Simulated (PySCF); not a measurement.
# [Hf(OCH3)2]2+: from a saddle point downhill

PySCF 2.14.0, RKS PBE0, Hf def2-SVP with ECP60, O def2-SVP, C def2-SVP, H def2-SVP; non-relativistic Hamiltonian with scalar-relativistic core potentials where named; density fitting; no spin-orbit coupling. Relaxed within the symmetry of its start, the geometry (C2v) is

```xyz
11

Hf    0.0000    0.0000   -0.4185
O     1.4520    0.0000    0.6685
C     2.4180    0.0000    1.7443
H     3.4171    0.0000    1.2890
H     2.2560    0.9046    2.3462
H     2.2560   -0.9046    2.3462
O    -1.4520    0.0000    0.6685
C    -2.4180    0.0000    1.7443
H    -3.4171    0.0000    1.2890
H    -2.2560   -0.9046    2.3462
H    -2.2560    0.9046    2.3462
```

and its lowest harmonic modes are -62, -58, 86, 191, 226, 275 cm⁻¹ (negative: unstable). It was moved along the lowest mode and relaxed again, within the group C2 that the move left.

Question: Where does it end, and how much lower?

Answer: In C2, 0.001 eV lower, after 3 steps:
```xyz
11

Hf    0.0000    0.0000   -0.4185
O     1.4519    0.0094    0.6685
C     2.4169    0.0110    1.7446
H     3.3957   -0.2292    1.3086
H     2.4213    1.0158    2.1897
H     2.1118   -0.7430    2.4828
O    -1.4519   -0.0094    0.6685
C    -2.4169   -0.0110    1.7446
H    -3.3957    0.2292    1.3086
H    -2.4213   -1.0158    2.1897
H    -2.1118    0.7430    2.4828
```

Question: How do the contacts change?

Answer: 
| contact | saddle (Å) | end (Å) |
| --- | --- | --- |
| Hf1–O2 (OCH3) | 1.814 | 1.814 |
| Hf1–O7 (OCH3) | 1.814 | 1.814 |


No frequency check is given for the end, and other unstable modes may remain.

State: singlet.

Time and hardware: 3 timed runs behind this (inputs of 11 atoms) took 27 s to 3.5 min of wall time each, on 2 threads of Arm Neoverse V2. The hosts were shared with other jobs, which can slow a run.
